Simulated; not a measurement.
No, 102 electrons, occupied as [Rn] 5f14 7s2. All-electron calculation, scalar-relativistic Kohn-Sham, PBE, spin-unpolarised, spherical densities, finite nucleus; Fermi nuclear charge, rms radius 5.95 fm (estimated from 0.836 A^(1/3) + 0.57 fm). Program: a radial shooting solver on a logarithmic mesh with Libxc functionals.

Normalised radial functions P(r) = r R(r), r in bohr:

r,6s
0.002095,0.1350
0.002458,0.1422
0.002885,0.1481
0.003386,0.1521
0.003973,0.1534
0.0047,0.1510
0.005515,0.1439
0.006472,0.1312
0.007595,0.1118
0.008913,0.0848
0.01046,0.0500
0.01227,0.0074
0.0144,-0.0416
0.0169,-0.0942
0.02,-0.1483
0.02347,-0.1918
0.02754,-0.2190
0.03232,-0.2206
0.03792,-0.1886
0.0445,-0.1188
0.05222,-0.0147
0.06129,0.1092
0.07192,0.2266
0.08508,0.3039
0.09984,0.2972
0.1172,0.1923
0.1375,0.0018
0.1613,-0.2210
0.1893,-0.3905
0.2222,-0.4199
0.2607,-0.2645
0.306,0.0408
0.362,0.3939
0.4248,0.5982
0.4985,0.5531
0.585,0.2434
0.6865,-0.2288
0.8056,-0.6961
0.9453,-1.0103
1.109,-1.1042
1.302,-0.9999
1.54,-0.7635
1.807,-0.5106
2.121,-0.2966
2.489,-0.1487
2.921,-0.0636
3.427,-0.0228
4.022,-0.0067
4.72,-0.0016
5.539,-0.0003
6.552,0.0000
7.689,0.0000
9.023,0.0000
10.59,0.0000
12.43,0.0000

6s: eigenvalue -63.645 eV, 5 radial nodes at r = 0.0126, 0.0533, 0.138, 0.300, 0.637 bohr, <r> = 1.21 bohr, 90 % of the charge inside 1.72 bohr.

Timing: the calculation behind this took 0.21 s of wall time on one thread (processor not recorded).
